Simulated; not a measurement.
**Molecular dynamics of CH$_{8}$NSn**

input.yaml

```yaml
crystal:
  periodic: [false, false, false]
  atoms:
    - { symbol: Sn, position_ang: [0.144695, -0.098918, -0.409352] }
    - { symbol: H, position_ang: [-0.337429, -0.040737, 2.767334] }
    - { symbol: H, position_ang: [1.790426, 0.153296, -0.88298] }
    - { symbol: C, position_ang: [-1.007591, 1.701803, -0.792962] }
    - { symbol: H, position_ang: [-2.064368, 1.530186, -0.547208] }
    - { symbol: H, position_ang: [-0.621505, 2.53208, -0.186149] }
    - { symbol: H, position_ang: [-0.914975, 1.953616, -1.860852] }
    - { symbol: H, position_ang: [-0.489179, -1.405739, -1.350605] }
    - { symbol: "N", position_ang: [-0.338692, 0.276087, 3.740708] }
    - { symbol: H, position_ang: [-0.557614, -0.563989, 4.279814] }
    - { symbol: H, position_ang: [0.643031, 0.467813, 3.949255] }
magnetization:
  spin_polarized: true
  initial_magnetization: 1
basis:
  gaussian: { orbitals: def2-SVP }
hamiltonian:
  xc: r2scan
md:
  timestep: 0.5
  n_steps: 200
  ensemble: nve
  temperature: 300.0
  initial_velocities: maxwell_boltzmann
  seed: 8299
```

Command:

```bash
$ dft run input.yaml --threads 4 --pin off --max-ram 5120MiB --backend cpu --events-out ev --progress --plain --runs-dir out
```

It starts at the highest image of a converged band. Of that band: A vibrational analysis at the climbing image gives 2 clearly imaginary modes (173i, 46i cm⁻¹): a point of higher order. A lower path may pass nearby, or the ends, which weren't checked, may share the extra mode.

Output, in part (one step line in 3, the closing report, with atoms numbered from 0):

```
md step     0: t =     0.00 fs  T =   300.0 K  F+E_penalty+E_count = -8485.77269033 eV  E_kin = 0.349002 eV  conserved = -8485.42368834 eV  (31 SCF iters)
md step     3: t =     1.50 fs  T =   237.5 K  F+E_penalty+E_count = -8485.69867218 eV  E_kin = 0.276256 eV  conserved = -8485.42241603 eV  (33 SCF iters)
md step     6: t =     3.00 fs  T =   163.4 K  F+E_penalty+E_count = -8485.61167170 eV  E_kin = 0.190120 eV  conserved = -8485.42155192 eV  (34 SCF iters)
md step     9: t =     4.50 fs  T =   169.7 K  F+E_penalty+E_count = -8485.61985336 eV  E_kin = 0.197474 eV  conserved = -8485.42237925 eV  (34 SCF iters)
md step    12: t =     6.00 fs  T =   178.0 K  F+E_penalty+E_count = -8485.62999162 eV  E_kin = 0.207035 eV  conserved = -8485.42295656 eV  (34 SCF iters)
md step    15: t =     7.50 fs  T =   141.9 K  F+E_penalty+E_count = -8485.58679699 eV  E_kin = 0.165040 eV  conserved = -8485.42175749 eV  (33 SCF iters)
md step    18: t =     9.00 fs  T =   169.1 K  F+E_penalty+E_count = -8485.61893928 eV  E_kin = 0.196691 eV  conserved = -8485.42224815 eV  (33 SCF iters)
md step    21: t =    10.50 fs  T =   210.2 K  F+E_penalty+E_count = -8485.66803422 eV  E_kin = 0.244501 eV  conserved = -8485.42353360 eV  (33 SCF iters)
md step    24: t =    12.00 fs  T =   146.4 K  F+E_penalty+E_count = -8485.59252529 eV  E_kin = 0.170284 eV  conserved = -8485.42224116 eV  (34 SCF iters)
md step    27: t =    13.50 fs  T =    90.6 K  F+E_penalty+E_count = -8485.52698547 eV  E_kin = 0.105406 eV  conserved = -8485.42157930 eV  (35 SCF iters)
md step    30: t =    15.00 fs  T =   116.0 K  F+E_penalty+E_count = -8485.55735930 eV  E_kin = 0.134997 eV  conserved = -8485.42236261 eV  (33 SCF iters)
md step    33: t =    16.50 fs  T =   144.5 K  F+E_penalty+E_count = -8485.59104319 eV  E_kin = 0.168083 eV  conserved = -8485.42295984 eV  (33 SCF iters)
md step    36: t =    18.00 fs  T =   122.0 K  F+E_penalty+E_count = -8485.56400491 eV  E_kin = 0.141959 eV  conserved = -8485.42204587 eV  (33 SCF iters)
md step    39: t =    19.50 fs  T =   139.4 K  F+E_penalty+E_count = -8485.58411930 eV  E_kin = 0.162156 eV  conserved = -8485.42196359 eV  (33 SCF iters)
md step    42: t =    21.00 fs  T =   196.9 K  F+E_penalty+E_count = -8485.65232888 eV  E_kin = 0.229034 eV  conserved = -8485.42329447 eV  (33 SCF iters)
md step    45: t =    22.50 fs  T =   177.3 K  F+E_penalty+E_count = -8485.62865281 eV  E_kin = 0.206292 eV  conserved = -8485.42236092 eV  (33 SCF iters)
md step    48: t =    24.00 fs  T =   155.0 K  F+E_penalty+E_count = -8485.60209808 eV  E_kin = 0.180314 eV  conserved = -8485.42178358 eV  (34 SCF iters)
md step    51: t =    25.50 fs  T =   190.7 K  F+E_penalty+E_count = -8485.64427872 eV  E_kin = 0.221793 eV  conserved = -8485.42248533 eV  (34 SCF iters)
md step    54: t =    27.00 fs  T =   214.3 K  F+E_penalty+E_count = -8485.67235355 eV  E_kin = 0.249333 eV  conserved = -8485.42302048 eV  (33 SCF iters)
md step    57: t =    28.50 fs  T =   176.0 K  F+E_penalty+E_count = -8485.62693490 eV  E_kin = 0.204701 eV  conserved = -8485.42223428 eV  (35 SCF iters)
md step    60: t =    30.00 fs  T =   161.3 K  F+E_penalty+E_count = -8485.60946928 eV  E_kin = 0.187699 eV  conserved = -8485.42177041 eV  (35 SCF iters)
md step    63: t =    31.50 fs  T =   204.4 K  F+E_penalty+E_count = -8485.66094945 eV  E_kin = 0.237780 eV  conserved = -8485.42316989 eV  (34 SCF iters)
md step    66: t =    33.00 fs  T =   187.7 K  F+E_penalty+E_count = -8485.64072663 eV  E_kin = 0.218317 eV  conserved = -8485.42240943 eV  (35 SCF iters)
md step    69: t =    34.50 fs  T =   166.2 K  F+E_penalty+E_count = -8485.61515855 eV  E_kin = 0.193289 eV  conserved = -8485.42186934 eV  (35 SCF iters)
md step    72: t =    36.00 fs  T =   194.8 K  F+E_penalty+E_count = -8485.64917201 eV  E_kin = 0.226624 eV  conserved = -8485.42254840 eV  (35 SCF iters)
md step    75: t =    37.50 fs  T =   207.2 K  F+E_penalty+E_count = -8485.66392827 eV  E_kin = 0.240997 eV  conserved = -8485.42293119 eV  (34 SCF iters)
md step    78: t =    39.00 fs  T =   165.9 K  F+E_penalty+E_count = -8485.61526753 eV  E_kin = 0.193028 eV  conserved = -8485.42223973 eV  (33 SCF iters)
md step    81: t =    40.50 fs  T =   149.5 K  F+E_penalty+E_count = -8485.59565253 eV  E_kin = 0.173900 eV  conserved = -8485.42175225 eV  (34 SCF iters)
md step    84: t =    42.00 fs  T =   193.4 K  F+E_penalty+E_count = -8485.64813291 eV  E_kin = 0.225016 eV  conserved = -8485.42311646 eV  (32 SCF iters)
md step    87: t =    43.50 fs  T =   183.7 K  F+E_penalty+E_count = -8485.63616005 eV  E_kin = 0.213706 eV  conserved = -8485.42245454 eV  (33 SCF iters)
md step    90: t =    45.00 fs  T =   167.3 K  F+E_penalty+E_count = -8485.61654740 eV  E_kin = 0.194637 eV  conserved = -8485.42190993 eV  (36 SCF iters)
md step    93: t =    46.50 fs  T =   196.9 K  F+E_penalty+E_count = -8485.65164574 eV  E_kin = 0.229036 eV  conserved = -8485.42261010 eV  (36 SCF iters)
md step    96: t =    48.00 fs  T =   205.2 K  F+E_penalty+E_count = -8485.66160144 eV  E_kin = 0.238769 eV  conserved = -8485.42283213 eV  (35 SCF iters)
md step    99: t =    49.50 fs  T =   166.9 K  F+E_penalty+E_count = -8485.61645136 eV  E_kin = 0.194199 eV  conserved = -8485.42225278 eV  (36 SCF iters)
md step   102: t =    51.00 fs  T =   148.4 K  F+E_penalty+E_count = -8485.59453774 eV  E_kin = 0.172678 eV  conserved = -8485.42185946 eV  (34 SCF iters)
md step   105: t =    52.50 fs  T =   177.2 K  F+E_penalty+E_count = -8485.62917979 eV  E_kin = 0.206103 eV  conserved = -8485.42307684 eV  (34 SCF iters)
md step   108: t =    54.00 fs  T =   153.5 K  F+E_penalty+E_count = -8485.60098247 eV  E_kin = 0.178584 eV  conserved = -8485.42239811 eV  (34 SCF iters)
md step   111: t =    55.50 fs  T =   132.1 K  F+E_penalty+E_count = -8485.57552055 eV  E_kin = 0.153693 eV  conserved = -8485.42182708 eV  (34 SCF iters)
md step   114: t =    57.00 fs  T =   167.2 K  F+E_penalty+E_count = -8485.61711022 eV  E_kin = 0.194484 eV  conserved = -8485.42262590 eV  (33 SCF iters)
md step   117: t =    58.50 fs  T =   184.6 K  F+E_penalty+E_count = -8485.63747059 eV  E_kin = 0.214784 eV  conserved = -8485.42268658 eV  (34 SCF iters)
md step   120: t =    60.00 fs  T =   170.4 K  F+E_penalty+E_count = -8485.62044962 eV  E_kin = 0.198228 eV  conserved = -8485.42222140 eV  (34 SCF iters)
md step   123: t =    61.50 fs  T =   177.3 K  F+E_penalty+E_count = -8485.62836275 eV  E_kin = 0.206295 eV  conserved = -8485.42206801 eV  (33 SCF iters)
md step   126: t =    63.00 fs  T =   209.1 K  F+E_penalty+E_count = -8485.66643364 eV  E_kin = 0.243250 eV  conserved = -8485.42318316 eV  (34 SCF iters)
md step   129: t =    64.50 fs  T =   176.2 K  F+E_penalty+E_count = -8485.62727568 eV  E_kin = 0.205008 eV  conserved = -8485.42226801 eV  (34 SCF iters)
md step   132: t =    66.00 fs  T =   161.2 K  F+E_penalty+E_count = -8485.60916186 eV  E_kin = 0.187530 eV  conserved = -8485.42163235 eV  (33 SCF iters)
md step   135: t =    67.50 fs  T =   222.0 K  F+E_penalty+E_count = -8485.68103258 eV  E_kin = 0.258251 eV  conserved = -8485.42278192 eV  (33 SCF iters)
md step   138: t =    69.00 fs  T =   252.4 K  F+E_penalty+E_count = -8485.71637259 eV  E_kin = 0.293607 eV  conserved = -8485.42276539 eV  (34 SCF iters)
md step   141: t =    70.50 fs  T =   241.2 K  F+E_penalty+E_count = -8485.70280913 eV  E_kin = 0.280619 eV  conserved = -8485.42219042 eV  (34 SCF iters)
md step   144: t =    72.00 fs  T =   249.1 K  F+E_penalty+E_count = -8485.71197556 eV  E_kin = 0.289742 eV  conserved = -8485.42223396 eV  (34 SCF iters)
md step   147: t =    73.50 fs  T =   263.3 K  F+E_penalty+E_count = -8485.72954224 eV  E_kin = 0.306257 eV  conserved = -8485.42328565 eV  (34 SCF iters)
md step   150: t =    75.00 fs  T =   198.7 K  F+E_penalty+E_count = -8485.65342760 eV  E_kin = 0.231166 eV  conserved = -8485.42226190 eV  (33 SCF iters)
md step   153: t =    76.50 fs  T =   156.0 K  F+E_penalty+E_count = -8485.60299966 eV  E_kin = 0.181525 eV  conserved = -8485.42147489 eV  (34 SCF iters)
md step   156: t =    78.00 fs  T =   206.0 K  F+E_penalty+E_count = -8485.66249748 eV  E_kin = 0.239661 eV  conserved = -8485.42283610 eV  (34 SCF iters)
md step   159: t =    79.50 fs  T =   225.4 K  F+E_penalty+E_count = -8485.68497644 eV  E_kin = 0.262205 eV  conserved = -8485.42277173 eV  (33 SCF iters)
md step   162: t =    81.00 fs  T =   203.1 K  F+E_penalty+E_count = -8485.65835023 eV  E_kin = 0.236216 eV  conserved = -8485.42213404 eV  (33 SCF iters)
md step   165: t =    82.50 fs  T =   204.6 K  F+E_penalty+E_count = -8485.66016044 eV  E_kin = 0.237999 eV  conserved = -8485.42216149 eV  (33 SCF iters)
md step   168: t =    84.00 fs  T =   219.5 K  F+E_penalty+E_count = -8485.67849479 eV  E_kin = 0.255345 eV  conserved = -8485.42314976 eV  (34 SCF iters)
md step   171: t =    85.50 fs  T =   165.2 K  F+E_penalty+E_count = -8485.61450118 eV  E_kin = 0.192194 eV  conserved = -8485.42230713 eV  (33 SCF iters)
md step   174: t =    87.00 fs  T =   131.1 K  F+E_penalty+E_count = -8485.57389169 eV  E_kin = 0.152506 eV  conserved = -8485.42138549 eV  (33 SCF iters)
md step   177: t =    88.50 fs  T =   196.4 K  F+E_penalty+E_count = -8485.65140523 eV  E_kin = 0.228515 eV  conserved = -8485.42289019 eV  (33 SCF iters)
md step   180: t =    90.00 fs  T =   226.5 K  F+E_penalty+E_count = -8485.68634447 eV  E_kin = 0.263453 eV  conserved = -8485.42289105 eV  (33 SCF iters)
md step   183: t =    91.50 fs  T =   202.8 K  F+E_penalty+E_count = -8485.65795368 eV  E_kin = 0.235891 eV  conserved = -8485.42206284 eV  (33 SCF iters)
md step   186: t =    93.00 fs  T =   209.5 K  F+E_penalty+E_count = -8485.66574312 eV  E_kin = 0.243718 eV  conserved = -8485.42202476 eV  (33 SCF iters)
md step   189: t =    94.50 fs  T =   245.8 K  F+E_penalty+E_count = -8485.70909802 eV  E_kin = 0.285998 eV  conserved = -8485.42310045 eV  (33 SCF iters)
md step   192: t =    96.00 fs  T =   215.9 K  F+E_penalty+E_count = -8485.67373928 eV  E_kin = 0.251153 eV  conserved = -8485.42258591 eV  (33 SCF iters)
md step   195: t =    97.50 fs  T =   180.5 K  F+E_penalty+E_count = -8485.63142551 eV  E_kin = 0.209969 eV  conserved = -8485.42145691 eV  (33 SCF iters)
md step   198: t =    99.00 fs  T =   233.5 K  F+E_penalty+E_count = -8485.69461888 eV  E_kin = 0.271671 eV  conserved = -8485.42294819 eV  (33 SCF iters)
md step   200: t =   100.00 fs  T =   251.9 K  F+E_penalty+E_count = -8485.71628933 eV  E_kin = 0.293078 eV  conserved = -8485.42321120 eV  (33 SCF iters)
Total energy: -8485.71630491 eV, -311.8443223804 hartree
Atom 0 at     0.133550    -0.090718    -0.361161 Å, force     0.148434     0.373418     0.250338 eV/Å
Atom 1 at     0.404086    -0.428409     3.974118 Å, force    -0.434770     0.233430    -0.327347 eV/Å
Atom 2 at     1.588978     0.120384    -1.283804 Å, force     0.007140    -0.213783    -0.088547 eV/Å
Atom 3 at    -0.987568     1.737310    -0.827897 Å, force     0.371748     0.289543    -0.551157 eV/Å
Atom 4 at    -1.951815     1.558507    -1.322810 Å, force    -0.300450    -0.134267     0.482595 eV/Å
Atom 5 at    -1.057638     2.364714     0.084186 Å, force    -0.246618    -0.183601    -0.385079 eV/Å
Atom 6 at    -0.416443     2.288694    -1.610907 Å, force     0.105619    -0.162927     0.519723 eV/Å
Atom 7 at    -0.663078    -1.573337    -0.733290 Å, force    -0.063484     0.022814    -0.166055 eV/Å
Atom 8 at    -0.235238     0.101498     3.354868 Å, force     0.409024     0.208266     0.342512 eV/Å
Atom 9 at    -1.056969     0.323872     3.928464 Å, force     0.153223    -0.134305    -0.061121 eV/Å
Atom 10 at     0.237599     1.009334     3.235092 Å, force    -0.149866    -0.298590    -0.015860 eV/Å
Dipole moment:    -0.039189     0.249391     0.510949 e Å
```

All steps were run. The conserved energy stayed within 0.22 meV per atom of its start (net change 0.043 meV per atom), so the integration is sound. A run of 0.1 ps of so small a system gives no equilibrium averages.

The same pairs are bonded in the first frame and the last. Pairs count as bonded within 1.25 times the sum of covalent radii (0.12 Å more for H–H).

Last frame:

```xyz
11
Properties=species:S:1:pos:R:3
Sn 0.134 -0.091 -0.361
H 0.404 -0.428 3.974
H 1.589 0.120 -1.284
C -0.988 1.737 -0.828
H -1.952 1.558 -1.323
H -1.058 2.365 0.084
H -0.416 2.289 -1.611
H -0.663 -1.573 -0.733
N -0.235 0.102 3.355
H -1.057 0.324 3.929
H 0.238 1.009 3.235
```

Time of the run: 6.8 min on 4 threads of Arm Neoverse V2 (shared host), peak memory 0.25 GiB.
